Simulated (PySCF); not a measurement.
**Spinor energies of U⁷³⁺ (uranium, charge +73)**

Start: [Ar] 3d1; 3d3/2 filled at m_j = +3/2. Calculated with PySCF 2.14 in an even-tempered Gaussian basis (15 s from 28 bohr⁻², ratio 2.8; 13 p from 36 bohr⁻², ratio 2.8; 8 d from 36 bohr⁻², ratio 2.8; 3 f from 110 bohr⁻², ratio 3): generalised Hartree-Fock with the X2C-1e Hamiltonian and a Gaussian nucleus; one run each with spin-orbit coupling (SO) switched off, then screened by Boettger's factors.

```csv
spinor shell,electrons,"ε, spin-free (eV)","ε, screened SO (eV)",weight of nominal j (screened SO),"rms radius, screened SO (bohr)"
1s1/2,2,-122524.2,-122446.2,1.000,0.0153
2s1/2,2,-27933.5,-27908.1,1.000,0.0614
2p1/2,2,-24291.1,-27157.9,1.000,0.0514
2p3/2,4,-24291.1,-23266.0,1.000,0.0606
3s1/2,2,-10879.8,-10871.9,1.000,0.152
3p1/2,2,-9820.1,-10576.7,1.000,0.143
3p3/2,4,-9820.1,-9541.2,1.000,0.159
3d3/2,1,-9086.5,-9214.3,1.000,0.134
```

```csv
quantity,spin-free,screened SO
E (hartree),-21603.31701,-21688.85712
M_J,3/2,3/2
⟨J²⟩,3.986,3.750
⟨L²⟩,6.000,6.158
⟨S²⟩,0.750,0.908
```

Each row is a mean over spinors that exchange with the open shell spreads.

Breit and QED terms are absent; they matter most for the inner s and p1/2 levels.

Densities and radii are taken from the X2C orbitals without a picture-change correction, which distorts them close to the nucleus.

Without spin-orbit coupling the j labels of p, d and f shells carry no meaning; the spin-free column gives the mean over the occupied spinors of each nl shell, and its ⟨J²⟩ belongs to a mixture of degenerate components.
